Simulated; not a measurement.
[Co(CNH)6]2+ (C6H6CoN6²⁺) was relaxed with r2SCAN-D4 (def2-SVP) in these states: charge +1 singlet, charge +2 doublet, charge +2 quartet. The geometries follow in no particular order.

A:

```xyz
19

Co   -0.0002   -0.0006    0.0002
C     1.9957    0.5735    0.5326
N     3.0777    0.8805    0.8262
H     4.0224    1.1489    1.0820
C    -1.9963   -0.5740   -0.5324
N    -3.0785   -0.8802   -0.8259
H    -4.0234   -1.1479   -1.0815
C    -0.3881   -0.2665    2.0919
N    -0.5950   -0.4047    3.2274
H    -0.7761   -0.5258    4.2185
C     0.3875    0.2657   -2.0916
N     0.5941    0.4047   -3.2270
H     0.7749    0.5267   -4.2181
C     0.7254   -2.0070   -0.2094
N     1.1240   -3.0925   -0.3269
H     1.4713   -4.0406   -0.4290
C    -0.7249    2.0063    0.2092
N    -1.1221    3.0925    0.3260
H    -1.4682    4.0410    0.4276
```

B:

```tsv
atom	x (Å)	y (Å)	z (Å)
Co1	0.001	-0.001	0.000
C2	1.238	-0.109	1.416
N3	2.002	-0.177	2.288
H4	2.669	-0.236	3.050
C5	-1.237	0.105	-1.416
N6	-2.001	0.170	-2.289
H7	-2.668	0.226	-3.051
C8	-0.071	1.870	0.205
N9	-0.116	3.024	0.332
H10	-0.154	4.031	0.442
C11	0.073	-1.873	-0.204
N12	0.117	-3.027	-0.330
H13	0.156	-4.034	-0.440
C14	-1.649	-0.220	1.423
N15	-2.528	-0.332	2.177
H16	-3.294	-0.431	2.835
C17	1.648	0.220	-1.423
N18	2.524	0.344	-2.178
H19	3.288	0.451	-2.838
```

C:

Cartesian coordinates in Å:
```
Co 0.6011 -0.4068 -0.4753
C 1.7960 0.5270 -1.4600
N 2.5695 1.1324 -2.0979
H 3.2349 1.6484 -2.6473
C -0.5961 -1.3428 0.5068
N -1.3632 -1.9624 1.1355
H -2.0782 -2.3673 1.7149
C -0.7902 0.3861 -1.3720
N -1.6864 0.8888 -1.9392
H -2.4662 1.3361 -2.3889
C 1.2038 0.3976 1.0603
N 1.5798 0.9121 2.0461
H 1.8849 1.3500 2.8979
C -2.4960 1.2809 1.9496
N -3.1061 2.1464 2.4561
H -3.6377 2.8810 2.8966
C 1.3376 -1.9755 -1.0685
N 1.8071 -2.9835 -1.4463
H 2.2055 -3.8486 -1.7686
```

**Question.** Judge from the bond lengths which geometry belongs to which state (an estimate).

**Answer.** A is the charge +2 quartet (Co1–C14 2.144 Å, Co1–C17 2.144 Å, Co1–C2 2.144 Å); B is the charge +2 doublet (Co1–C14 2.190 Å, Co1–C17 2.188 Å, Co1–C2 1.884 Å); C is the charge +1 singlet (Co1–C14 4.280 Å, Co1–C17 1.832 Å, Co1–C2 1.808 Å).

The charge +1 singlet has come apart into loosely held pieces.

Cost: 3 timed runs behind this (r2SCAN-D4/def2-SVP relaxation; inputs of 19 atoms) took 21 to 68 s of wall time each, on one NVIDIA H100 GPU, with 2 threads of AMD EPYC 7R13. Launch command: `dft run in.yaml --threads 2 --pin off --events-out ev --progress --plain --max-ram 22528MiB --backend cuda --devices 0, --max-vram 18GiB`. The hosts and some GPUs were shared, and the program was a development build.
